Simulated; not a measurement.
Values are calculated unless marked as measured or tabulated.
Db II, 104 electrons, occupied as [Rn] 5f14 6d2 7s2.

Level of theory: scalar-relativistic Kohn-Sham, LDA (Slater exchange, Perdew-Wang correlation), spin-polarised, spherical densities, finite nucleus; open shells are filled with parallel spins first (spin-orbit coupling, left out, can overturn this in heavy ions); Fermi nuclear charge, rms radius 5.96 fm (estimated from 0.836 A^(1/3) + 0.57 fm) (a radial shooting solver on a logarithmic mesh with Libxc functionals).

Energy parts (hartree):
| part | energy |
|---|---|
| total | -39429.3365 |
| kinetic | 49605.9159 |
| electron-nucleus | -102766.9867 |
| Hartree | 14316.3695 |
| exchange-correlation | -584.6352 |

Orbitals (lengths in bohr, moments of r in powers of bohr):
orbital  occ.  eigenvalue (hartree)      <r>
1s up       1             -5935.819  0.01106
1s down     1             -5935.819  0.01106
2s up       1             -1171.789  0.04638
2s down     1             -1171.788  0.04638
2p up       3             -918.9805  0.04521
2p down     3             -918.9793  0.04521
3s up       1             -308.2215   0.1203
3s down     1             -308.2210   0.1203
3p up       3             -240.0307   0.1279
3p down     3             -240.0302   0.1279
3d up       5             -192.6572   0.1173
3d down     5             -192.6564   0.1173
4s up       1             -84.71418   0.2574
4s down     1             -84.71313   0.2574
4p up       3             -62.57285   0.2837
4p down     3             -62.57181   0.2837
4d up       5             -44.53081   0.2929
4d down     5             -44.52961   0.2929
4f up       7             -26.87331   0.2806
4f down     7             -26.87221   0.2806
5s up       1             -20.57062   0.5151
5s down     1             -20.56834   0.5151
5p up       3             -13.32868   0.5892
5p down     3             -13.32659   0.5892
5d up       5              -6.98137   0.6747
5d down     5              -6.97894   0.6745
5f up       7              -1.19413   0.9003
5f down     7              -1.18609   0.8964
6s up       1              -3.42110    1.111
6s down     1              -3.40657    1.108
6p up       3              -1.69786    1.410
6p down     3              -1.67051    1.404
6d up       2              -0.41768    2.266
6d down     0              -0.38054    2.298
7s up       1              -0.51521    2.866
7s down     1              -0.48254    2.919

The highest occupied level is 6d up at -11.366 eV. The spin density at the nucleus is -1.82 e/bohr^3 (1s -0.20, 2s -1.61, 3s 0.53, 4s 0.55, 5s 0.34, 6s -39.85, 7s 38.40). For comparison, the ionisation energy in NIST's Atomic Spectra Database is 14 eV (theoretical). In exact Kohn-Sham theory the highest level is minus the ionisation energy, but local and semilocal functionals leave it too shallow, through self-interaction and a potential that decays too fast; potentials with the right tail come closer. The electron density at the nucleus is 2.126e+07 e/bohr^3 (large components only). Summed over all electrons, <r^2> = 71.74 bohr^2, which gives a Langevin (diamagnetic) susceptibility term of -56.8 x 10^-6 cm^3/mol. The density falls to 0.001 e/bohr^3 at r = 4.50 bohr.

Time and hardware: the run behind this took 0.45 s (wall time) on one thread (processor not recorded).
